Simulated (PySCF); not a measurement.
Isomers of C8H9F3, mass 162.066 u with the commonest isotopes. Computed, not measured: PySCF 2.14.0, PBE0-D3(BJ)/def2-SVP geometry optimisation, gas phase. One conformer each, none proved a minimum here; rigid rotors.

**Question.** Order these by rotational constant C, smallest first.
A. `[F:1][C:2]([F:3])=[C:4]([F:5])[C@@H:6]1[CH2:7][C@@H:8]2[CH2:9][CH2:10][C@H:11]12` with C2–C4–C6–C7 -142°
B. `[CH2:1]=[C:2](/[CH:3]=[CH:4]\[CH3:5])[C:6](=[CH2:7])[C:8]([F:9])([F:10])[F:11]` with C1–C2–C3–C4 -137°, C1–C2–C6–C7 -146°
C. `[CH2:1]=[CH:2][C@@H:3]1[CH2:4][C:5](=[CH2:6])[C@H:7]1[C:8]([F:9])([F:10])[F:11]` with C1–C2–C3–C4 -128°, C2–C3–C4–C5 -135°, C3–C4–C5–C6 -159°, C4–C5–C7–C8 -135°, C2–C3–C7–C5 136°

**Answer.** A (627.3 MHz), C (661.4 MHz), B (700.3 MHz).

**Question.** Order these by out-of-plane moment Σ m c² = (Ia + Ib − Ic)/2, smallest first.
A. `[F:1][C:2]([F:3])=[C:4]([F:5])[C@@H:6]1[CH2:7][C@@H:8]2[CH2:9][CH2:10][C@H:11]12` with C2–C4–C6–C7 -142°
B. `[CH2:1]=[CH:2][C@@H:3]1[CH2:4][C:5](=[CH2:6])[C@@H:7]1[C:8]([F:9])([F:10])[F:11]` with C1–C2–C3–C4 -125°, C2–C3–C4–C5 -138°, C3–C4–C5–C6 -162°, C4–C5–C7–C8 106°, C2–C3–C7–C5 136°
C. `[CH2:1]=[CH:2][C@@H:3]1[CH2:4][C:5](=[CH2:6])[C@H:7]1[C:8]([F:9])([F:10])[F:11]` with C1–C2–C3–C4 -128°, C2–C3–C4–C5 -135°, C3–C4–C5–C6 -159°, C4–C5–C7–C8 -135°, C2–C3–C7–C5 136°
D. `[CH2:1]=[C:2](/[CH:3]=[CH:4]\[CH3:5])[C:6](=[CH2:7])[C:8]([F:9])([F:10])[F:11]` with C1–C2–C3–C4 -137°, C1–C2–C6–C7 -146°

**Answer.** C (57.49 u·Å²), B (61.62 u·Å²), A (80.95 u·Å²), D (96.98 u·Å²).

**Question.** Order these by rotational constant A, smallest first.
A. `[CH2:1]=[C:2](/[CH:3]=[CH:4]\[CH3:5])[C:6](=[CH2:7])[C:8]([F:9])([F:10])[F:11]` with C1–C2–C3–C4 -137°, C1–C2–C6–C7 -146°
B. `[F:1][C:2]([F:3])=[C:4]([F:5])[C@@H:6]1[CH2:7][C@@H:8]2[CH2:9][CH2:10][C@H:11]12` with C2–C4–C6–C7 -142°
C. `[CH2:1]=[CH:2][C@@H:3]1[CH2:4][C:5](=[CH2:6])[C@@H:7]1[C:8]([F:9])([F:10])[F:11]` with C1–C2–C3–C4 -125°, C2–C3–C4–C5 -138°, C3–C4–C5–C6 -162°, C4–C5–C7–C8 106°, C2–C3–C7–C5 136°

**Answer.** C (1406 MHz), A (1712 MHz), B (2330 MHz).

```
                             SMILES  point group  Ia (u·Å²)  Ib (u·Å²)  Ic (u·Å²)      κ  μa (D)  μb (D)  μc (D)
           C=C(/C=C\C)C(=C)C(F)(F)F           C1     295.20     620.45     721.70  -0.77    2.05    0.38    0.81
    C=C[C@@H]1CC(=C)[C@@H]1C(F)(F)F           C1     359.53     478.71     715.01   0.00    0.81    1.82    0.71
     C=C[C@@H]1CC(=C)[C@H]1C(F)(F)F           C1     360.79     518.33     764.14  -0.15    1.58    1.52    0.45
FC(F)=C(F)[C@@H]1C[C@@H]2CC[C@@H]21           C1     216.89     750.62     805.60  -0.95    1.37    1.14    0.10
```

Time and hardware: 4 timed runs behind this (PBE0-D3(BJ)/def2-SVP geometry optimisation; inputs of 20 atoms) took 64 s to 7.1 min of wall time each, on 2 threads of AMD EPYC 9R45 or Intel Xeon Platinum 8259CL. The hosts were shared, so the times are rough.
